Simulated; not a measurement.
Program: an electronic-structure code. Geometries: PBE0-D4/def2-TZVP. ΔE: electronic, gas phase. CCSD(T)/CBS is the MP2 limit (def2-TZVPP, def2-QZVPP) plus CCSD(T) − MP2 in def2-TZVPP, frozen cores. This one scheme is used for every species. DFT in def2-TZVPP. Each species was taken in one conformer, which may not be the lowest.

Reaction (ligand exchange at a B–C bond): `CBCSC` + PH₃ → `CBP` + `CSC`

CCSD(T)/CBS gives -19.2 kJ/mol.

(1) Another level gave -30.2 kJ/mol. Which?
A. ωB97M-V/def2-TZVPP
B. BHLYP/def2-TZVPP
C. revPBE/def2-TZVPP
D. r2SCAN/def2-TZVPP

Largest T1 diagnostic among the species: 0.015.

## Answers

(1) C. revPBE -30.2, BHLYP -19.8, r2SCAN -24.3, ωB97M-V -14.4 kJ/mol.

Leaving LDA and LC-ωPBE aside and taking each functional with its dispersion term where it has one, the values, not all of them listed here, spread over 10.7 kJ/mol, from PBE-D4 to ωB97M-V. LDA lies +7.2 kJ/mol from PBE without D4. The D4 term adds +3.6 kJ/mol with B3LYP and +2.2 kJ/mol with PBE0; it sums over pairs of atoms, weighted by their polarisabilities, and B3LYP, whose exchange is more repulsive, gets the larger term.

B3LYP here is the variant with VWN-RPA as its local correlation; programs differ in this.

CCSD(T)/CBS has its own doubt, a few kJ/mol and more with outer-core shells, so smaller differences from it don't rank the levels.

Wall times of runs on species here (4 to 14 atoms): PBE0-D4/def2-TZVPP single point (4 runs), 0.65 to 4.4 s each; PBE0-D4/def2-TZVP vibrational analysis (4 runs), 8.5 s to 3.9 min each. They ran on 2 to 4 threads of Arm Neoverse V1 or Intel Xeon Platinum 8375C (where recorded). Some hosts were shared, so the times are rough. The program was a development build.
